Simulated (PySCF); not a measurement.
BiI3, charge -1, doublet, at a GFN2-xTB geometry (such geometries of metal compounds can be far from the true shape) (a state made from the parent by changing its charge; the spin is typed, not shown lowest) (core potentials on Bi, I), with bond 3-1 at 2.2 times its length.

The PySCF input:
```python
from pyscf import gto, scf

mol = gto.Mole()
mol.atom = '''
    Bi   -0.000000    0.000000    0.000000
    I     0.508494   -2.928692   -0.041172
    I     5.021087    4.190008    0.077617
    I    -2.790806    1.024143    0.005891
'''
mol.basis = 'def2-svp'
mol.ecp = {'Bi': 'def2-svp', 'I': 'def2-svp'}
mol.charge = -1
mol.spin = 1
mol.verbose = 4
mol.build()

mf = scf.UHF(mol)
mf.kernel()
mo_i, mo_e, stable_i, stable_e = mf.stability(internal=True, external=True, return_status=True, nroots=6, tol=1e-6)
print('internally stable:', stable_i, ' externally stable:', stable_e)
if not stable_i:
    umf = mf.copy()
    umf.scf_summary = {}
    umf.kernel(umf.make_rdm1(mo_i, mf.mo_occ))
```

Problem. Estimate the Mulliken (on the basis functions themselves) charges in atom order that HF/def2-SVP in PySCF returns for this input.

Solution. Bi1 0.74, I2 -0.37, I3 -1.00, I4 -0.37

Problem. What is the computed nuclear repulsion energy (HF/def2-SVP)?

Solution. 393.9375 Eh

Problem. Give the HOMO energy at the level HF/def2-SVP.

Solution. -3.12 eV

Problem. What <S^2> does HF/def2-SVP give?

Solution. 0.801

These values belong to the state on which the SCF converged, which isn't shown to be the lowest.
